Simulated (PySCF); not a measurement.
**Ionisation energy of At by level of theory**

At [Xe] 4f14 5d10 6s2 6p5 (2P) → At+ [Xe] 4f14 5d10 6s2 6p4 (3P), as a difference of total energies. Calculation: PySCF 2.14, in x2c-TZVPPall; scalar relativity by spin-free X2C-1e. Correlated levels: valence: [Xe] 4f14 5d10 frozen. The calculations carry no spin-orbit coupling.

```
           method  ionisation energy (eV)
              UHF                   8.989
    MP2 (valence)                   9.666
SCS-MP2 (valence)                   9.669
   CCSD (valence)                   9.701
CCSD(T) (valence)                   9.730
```

**Question.** How much does correlation contribute at CCSD(T) (valence)?

**Answer.** 9.730 − (8.989) = 0.741 eV, measured against UHF.

Spin-orbit coupling is strong in these open shells (close to jj coupling). The scalar numbers leave it out and a first-order estimate fails, so it can dominate the gap to the real levels.

Errors of the correlated levels include the incompleteness of this basis and the frozen core.

For comparison: 9.318 eV (measured; NIST Atomic Spectra Database, ionization energies).
